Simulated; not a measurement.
Species: Ne4+. Configuration: 1s1.75 2s2 2p2 3s0.25 (fractional occupations, a model configuration). All-electron calculation, non-relativistic Kohn-Sham, PBE, spin-polarised, spherical densities, point nucleus; open shells are filled with parallel spins first. Program: a radial shooting solver on a logarithmic mesh with Libxc functionals.

Local quantities along the radius. ELF = 1/(1 + alpha^2) is the electron localisation function; alpha = (tau - tau_W)/tau_unif compares the Pauli kinetic energy density with that of the uniform gas (summed over spins); 4 pi r^2 rho is in e/bohr; r v_xc is r times the local exchange-correlation potential of spin up (hartree bohr).

r (bohr)    ELF     alpha  4 pi r^2 rho    r v_xc
0.00561   1.000  0.004017        0.2023  -0.07835
0.007075  1.000  0.004180        0.3124  -0.09010
0.008923  1.000  0.004396        0.4787   -0.1046
0.01116   1.000  0.004674        0.7163   -0.1217
0.01408   1.000  0.005064         1.075   -0.1431
0.01775   1.000  0.005606         1.588   -0.1689
0.02221   1.000  0.006348         2.272   -0.1985
0.02801   1.000  0.007473         3.218   -0.2342
0.03533   1.000  0.009199         4.421   -0.2750
0.0442    1.000   0.01187         5.795   -0.3187
0.05574   1.000   0.01659         7.320   -0.3670
0.07029   0.999   0.02542         8.714   -0.4154
0.08794   0.998   0.04280         9.613   -0.4583
0.1109    0.993   0.08423         9.729   -0.4929
0.1399    0.964    0.1945         8.830   -0.5119
0.175     0.799    0.5021         7.181   -0.5140
0.2207    0.348     1.369         5.312   -0.5060
0.2783    0.132     2.569         4.141   -0.4809
0.3482    0.187     2.087         4.153   -0.5406
0.4391    0.549    0.9068         5.020   -0.6821
0.5537    0.831    0.4514         5.689   -0.7797
0.6927    0.894    0.3443         5.233   -0.8101
0.8736    0.867    0.3920         3.638   -0.7530
1.102     0.627    0.7711         1.843   -0.6250
1.378     0.134     2.537        0.7376   -0.5374
1.738     0.042     4.758        0.2934   -0.4735
2.192     0.218     1.895        0.1557   -0.3894
2.743     0.825    0.4598       0.07413   -0.3618
3.459     0.988    0.1119       0.02028   -0.3417
4.362     0.999   0.03264      0.002629   -0.2117
5.457     1.000   0.01180     0.0001530  -0.09043

On this mesh the ELF has minima near r = 0.31, 1.7 bohr, which separate the shells, and maxima near 0.69 (0.89).

Time and hardware: the run behind this needed 0.11 s on one thread (processor not recorded).
